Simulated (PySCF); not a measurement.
# Computed properties of Ga2(mu-H)2(H)4 (Ga2H6), SMILES [GaH3].[GaH3] (of the two monomers; the molecule is their bridged dimer), neutral, multiplicity 1

Ga2(mu-H)2(H)4 (Ga2H6), SMILES [GaH3].[GaH3] (of the two monomers; the molecule is their bridged dimer), neutral, multiplicity 1. Geometry: B3LYP-D3(BJ)/def2-TZVP. The isomer is the one that the SMILES or the coordinates give; other isomers of the formula were not compared. Other conformers were not sampled. All values are computed for the isolated molecule unless a solvent is named; none is compared with measurement here.

**Structure.** The optimised structure has D2h symmetry. All 18 harmonic modes at B3LYP-D3(BJ)/def2-TZVP (PySCF) are real, so it is a minimum.

**Vibrations.** The strongest infrared lines (harmonic, unscaled, degenerate partners summed) lie at 1333 cm⁻¹ (992 km/mol, H 99 %), 670 cm⁻¹ (538 km/mol, H 97 %), 2022 cm⁻¹ (365 km/mol, H 98 %). The softest mode is at 222 cm⁻¹ and the zero-point energy is 26.9 kcal/mol.

**Electronic structure.** ωB97X/def2-TZVPD (PySCF) places the frontier levels at -11.11 and 0.63 eV, a gap of 11.74 eV, and gives a dipole moment of 0.00 D and a mean polarisability of 65.9 bohr³.

**Excitations.** TDDFT-ωB97X/def2-SVPD (PySCF) has S1 at 6.70 eV (185 nm, f = 0.000, dark); the most intense of the 10 singlets computed lies at 8.71 eV (f = 0.82). T1 (TDA) is at 6.39 eV. No vertical singlet excitation falls in the visible range (under 3.1 eV).

**NMR.** GIAO shifts at PBE0/pcSseg-1 (PySCF) (non-relativistic, atoms alike by connectivity averaged): ¹H from 2.6 to 5.0 ppm against TMS.
